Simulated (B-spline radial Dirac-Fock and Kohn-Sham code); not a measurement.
**Electron momentum distribution of Th⁴⁵⁺: Compton profiles**

System: the Th⁴⁵⁺ ion in the configuration [Kr] 4d9.

The run's input, task.json:

```json
{"items": [{
  "Z": 90,
  "q": 45,
  "cfg": [[1, 0, 2], [2, 0, 2], [2, 1, 6], [3, 0, 2], [3, 1, 6], [3, 2, 10], [4, 0, 2], [4, 1, 6], [4, 2, 9]],
  "A": 232,
  "rrms": 5.7848,
  "do": ["scatter"],
  "s": [0.0, 0.05, 0.1, 0.15, 0.2, 0.25, 0.3, 0.35, 0.4, 0.45, 0.5, 0.6, 0.7, 0.8, 0.9, 1.0, 1.1, 1.2, 1.4, 1.6, 1.8, 2.0, 2.5, 3.0, 3.5, 4.0, 5.0, 6.0],
  "pz": [0, 0.1, 0.2, 0.3, 0.4, 0.5, 0.6, 0.8, 1.0, 1.2, 1.4, 1.6, 1.8, 2.0, 2.5, 3.0, 4.0, 5.0, 7.0, 10.0, 15.0, 20.0, 30.0, 40.0, 60.0, 100.0],
  "hv_scatter": [1000, 5000, 8047.8, 10000, 17479.3, 20000, 50000, 200000]
}]}
```

Run with: `python xray_run.py task.json out`

These are calculated numbers from a radial finite-basis atomic code; the model is the impulse approximation on relativistic Hartree-Fock (Dirac-Fock) wave functions, averaged over the configuration. pz is in atomic units of momentum; subshell profiles are per electron, for a selection of subshells; open shells are spread over both j values by their weights.

| pz | J total | J 2p1/2 | J 3s1/2 | J 4p3/2 | J 4d5/2 |
| --- | --- | --- | --- | --- | --- |
| 0 | 1.874 | 0.0133 | 0.0595 | 0.0725 | 0.0540 |
| 0.5 | 1.870 | 0.0133 | 0.0592 | 0.0725 | 0.0540 |
| 0.6 | 1.868 | 0.0133 | 0.0591 | 0.0724 | 0.0540 |
| 0.8 | 1.864 | 0.0133 | 0.0588 | 0.0724 | 0.0540 |
| 1 | 1.858 | 0.0133 | 0.0584 | 0.0724 | 0.0540 |
| 1.2 | 1.850 | 0.0133 | 0.0580 | 0.0723 | 0.0540 |
| 1.4 | 1.842 | 0.0133 | 0.0575 | 0.0721 | 0.0540 |
| 1.6 | 1.832 | 0.0133 | 0.0569 | 0.0718 | 0.0540 |
| 1.8 | 1.821 | 0.0133 | 0.0562 | 0.0715 | 0.0540 |
| 2 | 1.808 | 0.0133 | 0.0555 | 0.0710 | 0.0540 |
| 2.5 | 1.770 | 0.0133 | 0.0534 | 0.0692 | 0.0538 |
| 3 | 1.723 | 0.0133 | 0.0509 | 0.0663 | 0.0536 |
| 4 | 1.603 | 0.0133 | 0.0451 | 0.0572 | 0.0521 |
| 5 | 1.456 | 0.0132 | 0.0387 | 0.0449 | 0.0488 |
| 7 | 1.129 | 0.0132 | 0.0260 | 0.0212 | 0.0359 |
| 10 | 0.7420 | 0.0130 | 0.0122 | 0.00738 | 0.0142 |
| 15 | 0.4358 | 0.0124 | 0.00493 | 0.00581 | 0.00317 |
| 20 | 0.2771 | 0.0112 | 0.00463 | 0.00208 | 0.00289 |
| 30 | 0.1182 | 0.00782 | 0.00218 | 0.000481 | 0.00110 |
| 40 | 0.05699 | 0.00475 | 0.000512 | 0.000403 | 0.000274 |
| 60 | 0.01864 | 0.00152 | 0.000147 | 0.000112 | 1.97e-05 |
| 100 | 0.004328 | 0.000196 | 8.20e-05 | 7.76e-06 | < 1e-6 |

J(0) = 1.874. The 4d5/2 subshell gives the largest part, 16 %.

Mean momentum ⟨p⟩ by subshell (a.u.): 1s1/2 107, 2s1/2 38.0, 2p1/2 49.4, 2p3/2 40.3, 3s1/2 19.1, 3p1/2 22.7, 3p3/2 20.0, 3d3/2 24.0, 3d5/2 23.2, 4s1/2 11.2, 4p1/2 12.6, 4p3/2 11.6, 4d3/2 13.1, 4d5/2 12.8.
